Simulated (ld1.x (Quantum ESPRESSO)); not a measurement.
Pseudopotential generation for erbium: PAW, BP86, scalar-relativistic.

Er (Z = 68), PAW, made with ld1.x (Quantum ESPRESSO) 7.5 (BP86, scalar-relativistic). Core [Kr] 4d10, reference 4f12 5s2 5p6 5d1 6s1 6p0. Waves: 5s (bound): rcut 1.85, rcutus 2.10 bohr; 6s (bound): rcut 1.85, rcutus 2.10 bohr; 5p (bound): rcut 2.60, rcutus 2.75 bohr; 6p (bound, empty): rcut 2.60, rcutus 2.75 bohr; 5d (bound): rcut 3.70, rcutus 4.05 bohr; 5d channel at 0.35 Ry: rcut 3.70, rcutus 4.05 bohr; 4f (bound): rcut 1.15, rcutus 1.40 bohr; 4f channel at 1.45 Ry: rcut 1.15, rcutus 1.40 bohr. Local part: all-electron potential smoothed inside 3.95 bohr (lloc = -2). Core correction: Bessel-smoothed model core, default radius (core density twice the valence density). Augmentation charge: BESSEL, radius 1.10 bohr.

All-electron outer shells of the reference configuration (BP86, scalar-relativistic, ld1.x):

```
shell  level (eV)  outermost node (bohr)  outermost maximum (bohr)
   4p     -314.20                   0.27                      0.49
   4d     -164.96                   0.25                      0.51
   5s      -51.40                   0.60                      1.11
   5p      -25.96                   0.65                      1.28
   6s       -3.90                   1.52                      3.38
   4f       -2.75                      –                      0.51
   6p       -1.29                   1.88                      4.92
   5d       -0.90                   0.73                      2.18
```

What the tests gave:

- Cutoffs needed: 100 Ry and 160 Ry (the cutoffs (Ry, on a coarse ladder) from which the occupation-weighted sum of valence levels, in a spherical-Bessel basis at the reference potential, stays within 10 and 1 mRy of its value at 400 Ry)
- Ghost test: no extra level below or beside the all-electron valence levels (s, p, d, f tested) (spherical-Bessel basis up to 400 Ry, 20 bohr box)
- Configuration tests: test run stopped at test 1 of 7 (negative rho)
- Lowest eigenvalue of the overlap operator: 0.08 (p channel)

Generation and tests took about 3.7 s on one core of a shared server CPU.
